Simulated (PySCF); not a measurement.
Sn(Vi)2(OEt)(NH2), C₆H₁₃NOSn, SMILES [NH2][Sn]([CH]=C)([CH]=C)[O]CC (GFN2-xTB optimised geometry):

```
22

C     -1.904    -1.835    -2.558
C     -2.143    -1.634    -1.279
Sn    -1.044    -0.249     0.000
N     -1.589     1.747     0.000
C      1.135    -0.249     0.000
C      1.857     0.831     0.216
O     -1.761    -0.886     1.764
C     -1.474    -0.327     3.013
C     -2.375    -0.981     4.050
H     -2.494    -2.528    -3.142
H     -1.115    -1.328    -3.089
H     -2.938    -2.160    -0.770
H     -1.604     2.160    -0.925
H     -2.518     1.877     0.384
H      1.601    -1.213    -0.155
H      2.938     0.796     0.242
H      1.403     1.796     0.372
H     -0.423    -0.497     3.279
H     -1.644     0.756     3.006
H     -2.168    -0.571     5.035
H     -2.203    -2.053     4.060
H     -3.416    -0.802     3.796
```

Method: CAM-B3LYP/def2-SVP, def2 effective core potentials past Kr (PySCF 2.14.0).

**Question.** What are the frontier orbital energies and the dipole moment?

**Answer.** HOMO-2 -8.78 eV, HOMO-1 -8.43 eV, HOMO -8.15 eV, LUMO 0.56 eV, LUMO+1 1.00 eV; dipole moment 2.24 D.

On the same geometry PBE/def2-SVP, def2 effective core potentials past Kr run with PySCF 2.14.0 gives HOMO-2 -5.95 eV, HOMO-1 -5.59 eV, HOMO -5.24 eV, LUMO -1.45 eV, LUMO+1 -1.17 eV; dipole moment 2.05 D.
